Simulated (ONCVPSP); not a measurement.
Cutoff test, actinium (Ac), ONCV

ONCVPSP 4.0.1 input, shortened (lines: element, Z, core and valence counts, functional; n l f; lmax; l rc ep ncon nbas qcut; lloc lpopt rc5 dvloc0; l nproj debl; icmod fcfact rcfact), PBEsol, scalar-relativistic:

```
  Ac 89.00   13    2  -116133      upf
    1    0    2.00
    2    0    2.00
    2    1    6.00
    3    0    2.00
    3    1    6.00
    3    2   10.00
    4    0    2.00
    4    1    6.00
    4    2   10.00
    4    3   14.00
    5    0    2.00
    5    1    6.00
    5    2   10.00
    6    0    2.00
    6    1    6.00
    3
    0    1.75    0.00    3    6    2.90
    1    2.25    0.00    4    8    3.70
    2    2.00    0.32    3    7    5.50
    3    1.95    0.33    4    8    6.40
    4    5    1.10    2.00
    0    2    3.80
    1    1    2.60
    2    2    2.70
    3    2    3.00
    2    0.50    0.65
```

In the d channel the program set the typed energies aside and used 0.050, 2.750 Ha. In the f channel the program set the typed energies aside and used -0.771, 2.229 Ha.

For each optimised wave give the share of its norm inside rc, the residual kinetic energy above qcut (Ha) and the cutoffs (Ha) for errors of 10, 1, 0.1 and 0.01 mHa per electron.

```
         wave  norm inside rc  residual KE  10 mHa  1 mHa  0.1 mHa     0.01 mHa
           6s           0.658      6.4e-02    22.4   35.4     71.1  not reached
s projector 2           0.034      7.4e-02     9.1   30.1     38.0         50.6
           6p           0.732      2.6e-03     3.1   14.1     38.2         45.0
d projector 1           0.107      4.2e-06     3.6    8.0     10.8         13.4
d projector 2           0.056      6.3e-04     7.1   11.7     61.5        106.5
f projector 1           0.698      3.5e-03    18.6   41.2     70.1         92.4
f projector 2           0.080      1.4e-02    21.5   55.8     87.7         97.6
```

The occupied waves need 35 Ha and 71 Ha for 1 and 0.1 mHa. Note: ghosts flagged at negative energy: s at -168.2 eV, p at -139.1 eV, f at -110.5 eV (a further GHOST(-) flag falls on a real empty level of the atom); GHOST(+) flagged for d at 63.7 eV. A true bound ghost makes a file unfit for plane-wave use. 1 of 4 tests not solved or not reliable.

Timing: the ONCVPSP run behind this took 5.5 s of wall time on one thread (processor not recorded).
